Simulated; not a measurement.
Reactions of C2H6AlFSi, SMILES `F[C]([AlH2])=C[SiH3]`.

Calculated with an electronic-structure code (gas phase, PBE0-D4/def2-TZVP geometries, no zero-point term in ΔE). CCSD(T)/CBS adds triple-zeta CCSD(T) − MP2 to the extrapolated MP2 energy (def2 sets, frozen cores). This one scheme is used for every species. Double bonds are as drawn, so ΔE can hold a change between cis and trans. DFT in def2-TZVPP. One conformer a species, not always the lowest.

```tsv
reaction	CCSD(T)/CBS(def2) (kcal/mol)
`F/[C]([AlH2])=C\[SiH3]` + `C[Si](O)(F)Cl` → `C[Si](F)(Cl)[O][AlH2]` + `F/C=C/[SiH3]`	-38.9
`F/[C]([AlH2])=C\[SiH3]` + H–F → `F/C=[C](\F)[AlH2]` + SiH₄	22.8
`F/[C]([AlH2])=C\[SiH3]` + `CC[SiH3]` → `CC[SiH2][AlH2]` + `F/C=C/[SiH3]`	?
`F/[C]([AlH2])=C\[SiH3]` → `C=C(F)[SiH2][AlH2]`	3.5
`F/[C]([AlH2])=C\[SiH3]` + NH₃ → `N/C(F)=C/[SiH3]` + `[AlH3]`	?
`F/[C]([AlH2])=C\[SiH3]` + `OP[SiH3]` → `O[P]([AlH2])[SiH3]` + `F/C=C/[SiH3]`	?
`F/[C]([AlH2])=C\[SiH3]` + `C[SiH2]O[SiH3]` → `C[SiH]([AlH2])O[SiH3]` + `F/C=C/[SiH3]`	5.0
`F/[C]([AlH2])=C\[SiH3]` + CH₄ → `C/[C]([AlH2])=C\[SiH3]` + H–F	-5.5
`F/[C]([AlH2])=C\[SiH3]` → `C=[CH][Al]([F])[SiH3]`	-65.5
`F/[C]([AlH2])=C\[SiH3]` + `CCCS` → `CCC[S][AlH2]` + `F/C=C/[SiH3]`	-27.1
```

Question: Fill in the missing values. (An estimate is asked.)

Answer: Computed: `F/[C]([AlH2])=C\[SiH3]` + `CC[SiH3]` → `CC[SiH2][AlH2]` + `F/C=C/[SiH3]`: +1.5 kcal/mol; `F/[C]([AlH2])=C\[SiH3]` + NH₃ → `N/C(F)=C/[SiH3]` + `[AlH3]`: +8.9 kcal/mol; `F/[C]([AlH2])=C\[SiH3]` + `OP[SiH3]` → `O[P]([AlH2])[SiH3]` + `F/C=C/[SiH3]`: -9.7 kcal/mol.

Largest T1 diagnostic: 0.014, for `O[P]([AlH2])[SiH3]`.

Wall times of runs on species here (2 to 14 atoms): PBE0-D4/def2-TZVPP single point (22 runs), 0.15 to 6.5 s each on 2 to 4 threads; CCSD(T)/def2-TZVPP single point (22 runs), 0.25 s to 15 min each on 2 to 4 threads, plus one NVIDIA H100 GPU for one of the runs. They ran on various AMD EPYC, Arm Neoverse and Intel Xeon processors (where recorded). Some hosts and some GPUs were shared, so the times are rough. The program was a development build.
